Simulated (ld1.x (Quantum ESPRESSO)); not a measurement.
The numbers below are computed, except where a source is named.
# Pseudopotentials across the periodic table

Generated with ld1.x 7.5 (TM, RRKJ, ultrasoft, PAW), atompaw 4.2 or ONCVPSP 4.0.1. The cutoff is in Ry: for ld1.x and atompaw files where the sum of valence levels is converged to 10 mRy in a Bessel basis, for ONCV files where the hardest occupied wave has 1 mHa per electron of residual kinetic energy. The error is the largest all-electron minus pseudo excitation energy over each file’s own test configurations (ionisations up to +4, promotions, holes and added fractions of an electron), all of which were solved. The labels leave out finer settings (local radius, basis sizes, second energies), which also bear on the numbers. Spin-polarised tests are not counted. The rows are a selection from randomly drawn settings: files with unsolved tests, undetermined cutoffs or missed reference levels are left out.

```tsv
element	potential	cutoff (Ry)	largest error (meV)	bound ghosts
C	ultrasoft, PBE, non-relativistic, rc 1.00/2.15 (sp), local smoothed, core correction yes, reference 2s2 2p2	30	+174	none
P	RRKJ, PBEsol, scalar-relativistic, rc 1.65/1.55/1.55 (spd), local d, core correction yes, reference 3s2 3p1	40	+131	none
Zn	TM semilocal, PBE, scalar-relativistic, rc 1.40/1.70/1.45/1.30 (spdf), local s, core correction yes, reference 3d9 4s0 4p0	140	-357	none
Pd	ultrasoft, LDA (PZ), scalar-relativistic, rc 1.55/1.95/2.10 (spd), local smoothed, core correction no, reference 4s2 4p6 4d10 5s0 5p0	30	-102	none
Np	PAW, PBE, scalar-relativistic, rc 2.00/2.95/3.00/1.60 (spdf), local smoothed, core correction yes, reference 5f4 6s2 6p6 6d1 7s0 7p0	55	+35	none
```

(1) Fill in the row for Cd: PAW, PBE, scalar-relativistic, rc 2.10/3.05/1.25 (spd), local smoothed, core correction yes, reference 4d10 5s1 5p0.

(2) Fill in the row for Mo: TM semilocal, PBEsol, scalar-relativistic, rc 2.35/2.95/1.75 (spd), local d, core correction no, reference 4d5 5s1 5p0.

(3) Fill in the row for Ne: ultrasoft, PBE, scalar-relativistic, rc 0.65/1.20 (sp), local smoothed, core correction no, reference 2s2 2p5.5.

Answers

(1) cutoff 70 Ry, largest error -128 meV, bound ghosts: none.

(2) cutoff 40 Ry, largest error -49 meV, bound ghosts: none.

(3) cutoff 70 Ry, largest error +61 meV, bound ghosts: none.

Time and hardware: 8 timed runs behind this took 0.64 to 2.8 s of wall time each (median 1.8 s), on one thread (processor not recorded).
